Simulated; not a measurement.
A nudged elastic band was laid between two geometries of C$_{2}$H$_{7}$AlBrF (12 atoms, charge 0, multiplicity 1).

These are results of an electronic-structure code, RKS PBE0-D4/def2-SVP, not measurements.

```
movable images  : 7
climbing image  : yes
spring          : 5.0 eV/Å²
optimiser       : quadratic models (default)
start path      : through a guess of the saddle point
force threshold : 0.05 eV/Å
iteration limit : 60
end points      : relaxed
```

Initial state:

```xyz
12
Properties=species:S:1:pos:R:3
Al 0.009 0.076 -0.071
F 0.006 -0.101 1.638
C 1.751 -0.101 -0.917
H 1.966 -1.158 -1.153
H 1.804 0.457 -1.866
H 2.562 0.259 -0.265
C -1.743 -0.019 -0.909
H -2.041 -1.071 -1.066
H -2.523 0.450 -0.287
H -1.756 0.470 -1.897
Br 0.086 2.793 0.861
H 0.058 1.703 1.819
```

Final state:

```xyz
12
Properties=species:S:1:pos:R:3
Al 0.021 0.570 -0.273
F 0.013 0.096 1.707
C 1.751 -0.047 -0.912
H 1.792 -1.146 -0.993
H 1.957 0.357 -1.918
H 2.576 0.277 -0.258
C -1.740 0.041 -0.904
H -1.849 -1.057 -0.940
H -2.547 0.441 -0.269
H -1.915 0.415 -1.927
Br 0.081 2.768 0.646
H 0.038 1.040 1.929
```

**Question.** Which bonds break or form, and what moves?

**Answer.** Bonds broken: Br11–H12. Bonds formed: F2–H12.

**Question.** What energy profile does the band end with?

**Answer.** It converged. The highest image is number 3 of 0 to 8, 0.040 eV above the first end and 0.216 eV above the last; the last end lies 0.176 eV below the first. A vibrational analysis at the climbing image gives one clearly imaginary mode, 317i cm⁻¹: a first-order saddle point. The orbitals stay closed-shell, which can raise the energy where a bond breaks towards radicals; this wasn't checked here.

| image | path coordinate (Å) | energy (eV) | Br11–H12 (Å) | F2–H12 (Å) |
| --- | --- | --- | --- | --- |
| 0 | 0.00 | 0.000 | 1.45 | 1.81 |
| 1 | 0.16 | 0.004 | 1.46 | 1.69 |
| 2 | 0.32 | 0.022 | 1.50 | 1.52 |
| 3 | 0.48 | 0.040 | 1.58 | 1.34 |
| 4 | 0.63 | 0.004 | 1.69 | 1.18 |
| 5 | 0.78 | -0.082 | 1.83 | 1.06 |
| 6 | 0.93 | -0.146 | 1.97 | 1.00 |
| 7 | 1.08 | -0.171 | 2.10 | 0.98 |
| 8 | 1.22 | -0.176 | 2.15 | 0.97 |

**Question.** What is the geometry of the highest image?

**Answer.** 
```xyz
12
Properties=species:S:1:pos:R:3
Al 0.013 0.258 -0.127
F 0.008 0.073 1.660
C 1.762 -0.081 -0.901
H 1.927 -1.161 -1.055
H 1.866 0.404 -1.885
H 2.574 0.290 -0.257
C -1.750 0.003 -0.900
H -1.977 -1.069 -1.027
H -2.540 0.437 -0.267
H -1.824 0.469 -1.896
Br 0.076 2.724 0.836
H 0.042 1.410 1.705
```

**Question.** What are the harmonic wavenumbers there?

**Answer.** 317i, 72, 83, 97, 128, 164, 194, 282, 479, 565, 598, 619, 666, 708, 723, 761, 908, 1217, 1218, 1417, 1420, 1424, 1427, 1474, 3047, 3048, 3143, 3144, 3159, 3159 cm⁻¹.

Time of the run: 3.8 min on 4 threads of Arm Neoverse V1, on a shared host, peak memory 0.35 GiB.
